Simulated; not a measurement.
Results of a calculation; reference values are marked as such.
Neutral radium, configuration [Rn] 7s2.

Level of theory: non-relativistic Kohn-Sham, exchange-only LDA, spin-polarised, spherical densities, point nucleus; relativity is left out, which matters for an element this heavy (a radial shooting solver on a logarithmic mesh with Libxc functionals).

Energy parts (Ry):
total: -46158.9413
kinetic: 46158.9413
electron-nucleus: -109627.9797
Hartree: 18082.8284
exchange: -772.7313

Orbitals (lengths in bohr, moments of r in powers of bohr):
orbital,occ.,eigenvalue (Ry),<r^4>,<1/r>
1s,2,-6725.254,3.929e-07,87.40
2s,2,-1154.027,0.00006198,20.68
2p,6,-1114.847,0.00003850,20.73
3s,2,-285.1141,0.002027,8.103
3p,6,-266.0942,0.001767,8.067
3d,10,-230.4581,0.001141,8.014
4s,2,-68.91560,0.04101,3.628
4p,6,-60.30680,0.04271,3.550
4d,10,-44.28092,0.04598,3.392
4f,14,-22.22763,0.05250,3.131
5s,2,-14.16399,0.7979,1.642
5p,6,-10.98145,1.004,1.548
5d,10,-5.53058,1.874,1.332
6s,2,-2.01373,22.74,0.6838
6p,6,-1.18461,41.58,0.5939
7s,2,-0.17359,1605,0.2331

The highest occupied level is 7s at -2.362 eV. Summed over all electrons, <r^2> = 127.2 bohr^2, which gives a Langevin (diamagnetic) susceptibility term of -101 x 10^-6 cm^3/mol. The density falls to 0.001 e/bohr^3 at r = 5.68 bohr. Virial ratio -V/T = 2.00000. The electron density at the nucleus is 4.904e+05 e/bohr^3.

Time and hardware: the run behind this took 0.41 s (wall time) on one thread (processor not recorded).
